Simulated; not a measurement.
Diphenyliodonium bromide, `[Br-].c1ccc([I+]c2ccccc2)cc1`. Charge 0, multiplicity 1. Geometry PBE-D4/def2-SVP.

```xyz
24

Br    1.914   -1.237    0.890
C    -1.771    0.552    4.591
C    -2.674    0.427    3.526
C    -2.197    0.342    2.203
C    -0.817    0.396    1.998
I    -0.251    0.551   -0.161
C     0.681   -0.124   -2.087
C    -0.248   -0.227   -3.124
C     0.237   -0.471   -4.424
C     1.614   -0.611   -4.645
C     2.518   -0.511   -3.573
C     2.052   -0.272   -2.268
C     0.107    0.509    3.035
C    -0.388    0.595    4.347
H    -2.147    0.608    5.624
H    -3.758    0.377    3.714
H    -2.900    0.239    1.361
H    -1.330   -0.120   -2.943
H    -0.476   -0.563   -5.258
H     1.989   -0.810   -5.661
H     3.600   -0.620   -3.748
H     2.737   -0.225   -1.407
H     1.188    0.499    2.825
H     0.320    0.696    5.185
```

In the def2 sets I takes a core potential; there is no spin–orbit coupling.

(1) Estimate the orbital energies around the gap (eV) with PBE-D4/def2-SVP, PBE-D4/def2-TZVP, r2SCAN-D4/def2-TZVP, PBE0-D4/def2-SVP, PBE0-D4/def2-TZVP.

Results:

(1) 
| orbital | PBE-D4/def2-SVP | PBE-D4/def2-TZVP | r2SCAN-D4/def2-TZVP | PBE0-D4/def2-SVP | PBE0-D4/def2-TZVP |
| --- | --- | --- | --- | --- | --- |
| HOMO−13 | -9.44 | -9.52 | -9.89 | -11.01 | -11.02 |
| HOMO−12 | -9.43 | -9.50 | -9.88 | -10.97 | -11.00 |
| HOMO−11 | -8.69 | -8.75 | -9.10 | -10.28 | -10.28 |
| HOMO−10 | -8.69 | -8.75 | -9.10 | -10.27 | -10.28 |
| HOMO−9 | -8.52 | -8.55 | -8.88 | -9.96 | -9.93 |
| HOMO−8 | -8.26 | -8.33 | -8.65 | -9.53 | -9.56 |
| HOMO−7 | -7.52 | -7.60 | -7.92 | -8.83 | -8.88 |
| HOMO−6 | -6.80 | -6.88 | -7.09 | -7.91 | -7.94 |
| HOMO−5 | -6.67 | -6.75 | -6.95 | -7.73 | -7.77 |
| HOMO−4 | -6.65 | -6.73 | -6.93 | -7.71 | -7.73 |
| HOMO−3 | -6.34 | -6.42 | -6.63 | -7.42 | -7.44 |
| HOMO−2 | -5.60 | -5.74 | -5.96 | -6.69 | -6.85 |
| HOMO−1 | -5.45 | -5.65 | -5.86 | -6.60 | -6.75 |
| HOMO | -5.40 | -5.60 | -5.82 | -6.49 | -6.56 |
| LUMO | -4.13 | -4.21 | -4.23 | -3.61 | -3.63 |
| LUMO+1 | -1.77 | -1.91 | -1.77 | -0.97 | -1.08 |
| LUMO+2 | -1.52 | -1.67 | -1.52 | -0.65 | -0.79 |
| LUMO+3 | -1.49 | -1.64 | -1.49 | -0.62 | -0.75 |
| LUMO+4 | -1.31 | -1.47 | -1.31 | -0.44 | -0.58 |
| LUMO+5 | -0.38 | -0.58 | -0.33 | 0.52 | 0.34 |

Wall times with 24 atoms in the input: PBE-D4/def2-SVP single point, 7 s; PBE0-D4/def2-SVP single point, 13 s; PBE-D4/def2-TZVP single point, 21 s; r2SCAN-D4/def2-TZVP single point, 32 s; PBE0-D4/def2-TZVP single point, 57 s. They ran on 4 threads of Arm Neoverse V1. Launch command: `dft run in.yaml --threads 4 --pin off --events-out ev --progress --plain --max-ram 6963MiB`. Each time covers all that its run computed. The hosts were shared, and the program was a development build.
